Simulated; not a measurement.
Ligand exchange: C2H8AlN + C3H7NO → C2H9AlN2 + C3H6O

Species: C2H8AlN `C[N](C)[AlH2]`, singlet; C3H7NO `NCC1CO1`, singlet; C2H9AlN2 `C[N](C)[AlH][NH2]`, singlet; C3H6O (propylene oxide) `CC1CO1`, singlet. The partners trade H for NH2: Al–H and C–NH2 bonds give way to Al–NH2 and C–H.

Shapes, held fixed at every level: PBE0-D4/def2-TZVP. Flexible molecules stand in one conformer, not always the lowest. Programs: an electronic-structure code. Electronic energies: no zero-point or thermal term.

```json
{"level": "PBE-D4/def2-TZVPP", "kind": "GGA", "ΔE (kJ/mol)": "-154.2", "less CCSD(T)/CBS estimate": "+10.6", "core time (sum over the molecules)": "93 s"}
{"level": "r2SCAN-D4/def2-TZVPP", "kind": "meta-GGA", "ΔE (kJ/mol)": "-165.9", "less CCSD(T)/CBS estimate": "-1.1", "core time (sum over the molecules)": "2.3 min"}
{"level": "B3LYP-D4/def2-TZVPP", "kind": "global hybrid", "ΔE (kJ/mol)": "-162.7", "less CCSD(T)/CBS estimate": "+2.1", "core time (sum over the molecules)": "1.8 min"}
{"level": "wB97M-V/def2-TZVPP", "kind": "range-separated hybrid", "ΔE (kJ/mol)": "-162.0", "less CCSD(T)/CBS estimate": "+2.8", "core time (sum over the molecules)": "3.6 min"}
{"level": "wB97X-V/def2-TZVPP", "kind": "range-separated hybrid", "ΔE (kJ/mol)": "-158.0", "less CCSD(T)/CBS estimate": "+6.8", "core time (sum over the molecules)": "2.7 min"}
{"level": "CCSD(T)/def2-TZVPP", "kind": "coupled cluster or CI", "ΔE (kJ/mol)": "-161.0", "less CCSD(T)/CBS estimate": "+3.8", "core time (sum over the molecules)": "38 min"}
{"level": "CCSD/def2-TZVPP", "kind": "coupled cluster or CI", "ΔE (kJ/mol)": "-162.2", "less CCSD(T)/CBS estimate": "+2.6", "core time (sum over the molecules)": "–"}
{"level": "CCSD(T)/CBS estimate", "kind": "coupled cluster or CI", "ΔE (kJ/mol)": "-164.8", "less CCSD(T)/CBS estimate": "0.0", "core time (sum over the molecules)": "46 min"}
```

The highest level, CCSD(T)/CBS estimate, gives ΔE = -164.8 kJ/mol; the levels span -165.9 to -154.2. The column of differences is taken from that level and isn't an error. No measured value is set beside it here. The CBS estimate extrapolates MP2 from def2-TZVPP and def2-QZVPP and adds CCSD(T) − MP2 in the triple-zeta set, cores frozen. Core time is wall time times threads, on shared x86 and Arm servers, and rough.

Timing: 27 of the runs behind this (inputs of 10 to 14 atoms) took 1 s to 5.2 min of wall time each (median 7 s), on 2 to 4 threads of AMD EPYC 9R45 or Intel Xeon Platinum 8581C (where recorded), plus one NVIDIA H100 GPU for one of the runs. Among them: PBE-D4/def2-TZVPP single point (4 runs), 1 to 5.5 s each on 2 to 4 threads; r2SCAN-D4/def2-TZVPP single point (4 runs), 1.6 to 8.5 s each on 2 to 4 threads; wB97M-V/def2-TZVPP single point (4 runs), 3.4 to 19 s each on 2 to 4 threads; PBE0-D4/def2-TZVP vibrational analysis (3 runs), 2.1 to 5.2 min each on 2 to 4 threads. Each time covers all that its run computed. Some hosts and some GPUs were shared, so the times are rough. The program was a development build.
